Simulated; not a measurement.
Results at the PBE0-D4/def2-TZVP geometry: size of the dipole moment (B3LYP/def2-TZVPP) 3.34 D; HOMO–LUMO gap (PBE/def2-TZVPP) 6.00 eV; HOMO energy (ωB97M-V/def2-TZVPP) -10.08 eV.

Each molecule was computed in one conformer, which needn't be the lowest.

Task: Which molecule gave them?
A. `[CH3][InH-]([CH3])[PH3+]`
B. `CC#[N+][AlH3-]`
C. `[CH3][Al-]([CH3])([OH2+])[Cl]`
D. `C[B-](C)(C)[PH3+]`

Result: D. The others give `[CH3][InH-]([CH3])[PH3+]`: 3.14, 4.67, -8.97; `CC#[N+][AlH3-]`: 8.35, 4.11, -9.36; `[CH3][Al-]([CH3])([OH2+])[Cl]`: 4.10, 4.81, -9.57.

B3LYP here is the variant with VWN-RPA as its local correlation; programs differ in this.

Wall times of runs on species here: PBE0-D4/def2-TZVP vibrational analysis (3 runs), 1.7 to 8.4 min each. They ran on 2 to 4 threads of various AMD EPYC, Arm Neoverse and Intel Xeon processors. Shared hosts; development build.
